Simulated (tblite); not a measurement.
C₂H₆ClGe, charge +1, singlet, geometry from GFN2-xTB (a state made from the parent by changing its charge); GFN1-xTB with ALPB(water) run with tblite.

Input for tblite:
```
$ tblite run mol.xyz --method gfn1 --charge 1 --spin 0 --alpb water --json tblite.json --no-restart

# file mol.xyz
10

C     -1.61983104    -1.34966881     0.28759871
Ge     0.03645847    -0.26158387     0.06499447
C      1.92849915    -0.85963038     0.26358583
Cl    -0.23977376     1.71698191    -0.42805460
H     -1.58949642    -1.87893418     1.24142083
H     -1.67573651    -2.08521378    -0.51753591
H     -2.48749266    -0.68919180     0.24763680
H      2.59070208    -0.06829497    -0.09135208
H      2.12909161    -1.06527454     1.31715606
H      2.09040585    -1.77530393    -0.30732777
```

### Question
What does tblite print? Leave out banner, timings and long lists.

### Answer

```
xTB calculator
 | screened Coulomb repulsion
 | Coulomb electrostatics
 |  * isotropic Klopman-Ohno-Mataga-Nishimoto electrostatics
 |  * onsite third-order electrostatics
 | DFT-D3(BJ) dispersion correction
 | Interactions (3)
 | [1] alpb/gbsa reaction field model
 | [2] cds contribution to solvation
 | [3] empirical free energy shift and standard state/solvent correction

halogen bonding energy    0.0000000000000E+00 Eh
repulsion energy          1.2078262432117E-01 Eh
dispersion energy        -3.2616708782995E-03 Eh
interaction energy        1.4339921753952E-03 Eh
number of electrons       2.4000000000000E+01 e
integral cutoff           4.0000000000000E+01 bohr

------------------------------------------------------------
  cycle        total energy    energy error   density error
------------------------------------------------------------
      1     -12.80645798303  -1.2925413E+01   5.5523929E-01
      2     -12.63281036028   1.7364762E-01   3.5544748E-01
      3     -12.27841343909   3.5439692E-01   3.5734152E-01
      4     -13.02274009809  -7.4432666E-01   5.0420589E-02
      5     -13.02589717887  -3.1570808E-03   3.2383579E-02
      6     -13.02805571373  -2.1585349E-03   8.1631083E-03
      7     -13.02807385985  -1.8146114E-05   2.0940644E-03
      8     -13.02809823629  -2.4376443E-05   8.2018369E-04
      9     -13.02809875371  -5.1741564E-07   1.1168307E-04
     10     -13.02809878001  -2.6299480E-08   3.7429634E-05
     11     -13.02809878438  -4.3702233E-09   1.0219300E-06
------------------------------------------------------------

electronic energy        -1.3147053729996E+01 Eh
total energy             -1.3028098784378E+01 Eh

Post processing:
 | Mayer-Wiberg bond orders

[Info] JSON dump of results written to 'tblite.json'
```
